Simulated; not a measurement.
Neutral fermium, configuration [Rn] 5f12 7s2. Calculated with a radial shooting solver on a logarithmic mesh with Libxc functionals: scalar-relativistic Kohn-Sham, PBE, spin-unpolarised, spherical densities, finite nucleus; Fermi nuclear charge, rms radius 5.89 fm (estimated from 0.836 A^(1/3) + 0.57 fm).

Radial electron density D(r) = 4 pi r^2 rho(r):

r (bohr),D(r) (e/bohr)
0.0009876,34.18
0.001168,41.53
0.001382,50.09
0.001635,59.92
0.001934,70.97
0.002306,83.69
0.002728,96.61
0.003227,109.8
0.003817,122.4
0.004516,133.7
0.005342,142.4
0.00637,147.8
0.007535,148.7
0.008913,145.5
0.01054,139.3
0.01247,132.6
0.01475,129.0
0.01759,132.4
0.02081,144.7
0.02462,164.4
0.02912,185.7
0.03445,199.9
0.04108,199.2
0.0486,184.3
0.05749,166.1
0.068,160.0
0.08044,172.6
0.09516,192.1
0.1135,195.0
0.1342,170.5
0.1588,138.2
0.1878,126.8
0.2222,139.4
0.2628,147.1
0.3134,124.5
0.3708,85.77
0.4386,58.89
0.5188,52.05
0.6137,51.39
0.7318,44.61
0.8657,33.98
1.024,24.76
1.211,18.18
1.433,12.93
1.695,8.352
2.021,4.677
2.391,2.519
2.829,1.428
3.346,0.9223
3.958,0.6317
4.682,0.3986
5.583,0.2043
6.605,0.08694
7.813,0.02896
9.242,0.007195
10.93,0.001270
12.93,0.0001527

D(r) has 5 maxima, at r = 0.00718, 0.0373, 0.106, 0.255, 0.558 bohr, and minima at 0.0151, 0.0659, 0.183, 0.536 bohr, inside which lie 1.82, 10.69, 30.16, 64.13 electrons.

Timing: the calculation behind this took 0.38 s of wall time on one thread (processor not recorded).
